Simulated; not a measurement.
`B/C=C/B` + `CNC` → `BN(C)C` + `BC=C` at 700 K and 1 bar (ligand exchange at a B–C bond).

Program: an electronic-structure code. Geometries: PBE0-D4/def2-TZVP. ΔE: electronic, gas phase. CCSD(T)/CBS adds triple-zeta CCSD(T) − MP2 to the extrapolated MP2 energy (def2 sets, frozen cores).

| species | CCSD(T)/CBS energy (Eh) | H − E (kJ/mol) | S (J/(mol·K)) |
| --- | --- | --- | --- |
| `B/C=C/B` | -129.23773 | 260.1 | 403.6 |
| `CNC` | -135.00321 | 296.9 | 352.4 |
| `BN(C)C` | -160.43703 | 343.5 | 394.2 |
| `BC=C` | -103.86193 | 214.7 | 339.5 |

H − E and S are ideal-gas, rigid-rotor, harmonic terms from PBE0-D4/def2-TZVP, for one conformer and one mirror image of each species. 1 Eh = 2625.50 kJ/mol, R = 8.31446 J/(mol·K).

Question: By hand: ΔE, ΔH, ΔS and ΔG.

Answer: ΔE = (-160.43703) + (-103.86193) − (-129.23773) − (-135.00321) = -0.05802 Eh = -152.3 kJ/mol. Δ(H − E) = 343.5 + 214.7 − 260.1 − 296.9 = 1.2, so ΔH = -151.1 kJ/mol. ΔS = 394.2 + 339.5 − 403.6 − 352.4 = -22.3 J/(mol·K). ΔG = -151.1 − 700 × (-22.3)/1000 = -135.5 kJ/mol.

Question: By hand: the equilibrium constant, and the temperature at which ΔG would vanish if ΔH and ΔS stayed fixed.

Answer: log₁₀ K = −ΔG/(RT ln 10) = 10.1. ΔG = 0 at ΔH/ΔS = 6776 K, far beyond where these terms or the molecules hold.

ΔH outweighs TΔS. A doubt of 5 kJ/mol in ΔE shifts log₁₀ K by 0.4 here. Other conformers and mirror images would add mixing entropy, several J/(mol·K) or more a flexible species. These are equilibria of isolated gas molecules and say nothing of rates. Largest T1 diagnostic: 0.012 (customary marks: 0.02 for closed shells, 0.045 for open ones).

Wall-clock times of runs on species here (8 to 12 atoms): PBE0-D4/def2-TZVP relaxation (4 runs), 9 to 61 s each; PBE0-D4/def2-TZVP vibrational analysis (4 runs), 58 s to 5 min each. They ran on 2 threads of Arm Neoverse V1 (where recorded). Some hosts were shared, so the times are rough. The program was a development build.
